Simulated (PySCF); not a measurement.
Method: PySCF with PBE-D3(BJ)/def2-TZVP // PBE0-D3(BJ)/def2-TZVP. Gas-phase values, no solvent. Excitations are Tamm–Dancoff values on a coarser integration grid. The basis has no diffuse functions, so Rydberg states are missing or too high.

Reference species (SMILES): `C/[SiH]=[SiH]/[SiH3]` (neutral, multiplicity 1).

| Item | Result |
|---|---|
| S1–T1 gap (TDA) | 2.12 eV |
| T1 excitation (TDA) | 1.89 eV |

Changed species: `[SiH3][Si@@H]1C[SiH2]1`.

**Question.** Predict the effect on the S1–T1 gap (TDA) and T1 excitation (TDA).

**Answer.** the S1–T1 gap (TDA) falls by 1.15 eV, to 0.97 eV; the T1 excitation (TDA) rises by 2.02 eV, to 3.91 eV.
